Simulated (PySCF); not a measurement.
Bonds: Ru1-C2 2.055 Å, Ru1-C4 2.055 Å, Ru1-C6 1.960 Å, Ru1-C8 1.960 Å, Ru1-C10 1.959 Å, Ru1-C12 1.961 Å, C2-N3 1.162 Å, C4-N5 1.162 Å, C6-O7 1.129 Å, C8-O9 1.129 Å, C10-O11 1.129 Å, C12-O13 1.129 Å.

Geometry: PBE0-D3(BJ)/def2-SVP; GIAO shifts from PySCF 2.14.0 with density-fitted response routines, gas phase, scalar relativity only through the core potential, averaged over equivalent atoms.

At PBE0/pcSseg-1 (def2-TZVP on Ru) (244 basis functions, 81 s wall time on 1 thread of an Arm Neoverse V2, shared host):
```json
{"atoms": "C6/C8/C10/C12", "δ (ppm)": "206.4"}
{"atoms": "C2/C4", "δ (ppm)": "116.0"}
{"atoms": "N3/N5", "δ (ppm)": "386.5"}
{"atoms": "O7/O9/O11/O13", "δ (ppm)": "426.0"}
```

Referencing at the same level of theory: TMS for ¹³C (184.41 ppm); NH3 for ¹⁵N (265.67 ppm); H2O for ¹⁷O (334.56 ppm).

Predict the values at wB97X-D/pcSseg-1 (def2-TZVP on Ru) on the same geometry.

Answers


| atoms | δ at wB97X-D/pcSseg-1 (def2-TZVP on Ru) | change |
| --- | --- | --- |
| C6/C8/C10/C12 | 209.0 | +2.6 |
| C2/C4 | 119.9 | +3.9 |
| N3/N5 | 385.9 | -0.6 |
| O7/O9/O11/O13 | 428.4 | +2.4 |

Shifts are taken against calculated references (same method and geometry level): TMS for ¹³C (σref 184.54); NH3 for ¹⁵N (σref 263.98); H2O for ¹⁷O (σref 333.19).

The largest change is at C2/C4 (carbon bonded to N, Ru). Cost: 244 basis functions, 68 s wall time on 1 thread of an Arm Neoverse V2, shared host.

Ru is described by an effective core potential, so it has no shielding of its own here; spin–orbit effects on the atoms bonded to it, which can be large, are absent, and the values of these neighbours are rough. Unscaled 17O shifts of doubly bonded oxygen tend to come out too high, by tens of ppm or more. Experimental scales use liquid or dissolved standards, which lie at an offset from isolated NH3 (liquid NH3: subtract about 20 ppm) and H2O (liquid H2O: subtract about 36 ppm). Unscaled 15N shifts of sp2 nitrogen come out 20 to 40 ppm too high even then.
